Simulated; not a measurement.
`[SiH3][CH2][GaH][SH]`. Charge 0, multiplicity 1. All single points use the PBE0-D4/def2-TZVP geometry. It is one conformer, not always the lowest.

```xyz
11

Si   -0.419   -1.417    0.537
C    -0.767    0.023   -0.600
Ga    0.812    1.139   -0.937
S     1.659    2.280    0.749
H    -0.015   -0.917    1.880
H    -1.609   -2.295    0.705
H     0.696   -2.246    0.002
H    -1.535    0.652   -0.135
H    -1.159   -0.340   -1.554
H     1.563    1.300   -2.297
H     0.775    1.821    1.651
```

Task: What is the dipole moment at PBE/def2-TZVPP? (An estimate is asked.)

Result: Computed: 1.73 D, with components (-1.55, -0.42, -0.62) D in this frame, pointing from negative to positive charge.

Task: And with r2SCAN, B3LYP, ωB97M-V? (Best estimate.)

Result: Computed: r2SCAN 1.82 D, B3LYP 1.79 D, ωB97M-V 1.82 D.

Task: Give the Mulliken charges with PBE, ωB97M-V, B3LYP in def2-TZVPP. (Best estimate.)

Result: the program gave:
```csv
atom,PBE,ωB97M-V,B3LYP
Si1,0.18,0.17,0.25
C2,-0.31,-0.48,-0.35
Ga3,0.25,0.30,0.29
S4,-0.27,-0.27,-0.27
H5,-0.06,-0.03,-0.07
H6,-0.06,-0.03,-0.07
H7,-0.05,-0.03,-0.07
H8,0.11,0.14,0.11
H9,0.12,0.14,0.11
H10,-0.03,-0.01,-0.04
H11,0.11,0.12,0.11
```

B3LYP here is the variant with VWN-RPA as its local correlation; programs differ in this.

Wall times of runs on this molecule (11 atoms): PBE0-D4/def2-TZVPP single point, 3.6 s; wB97M-V/def2-TZVPP single point, 13 s; PBE0-D4/def2-TZVP relaxation, 29 s. They ran on 4 threads of Arm Neoverse V2. The hosts were shared with other jobs. The program was a development build.
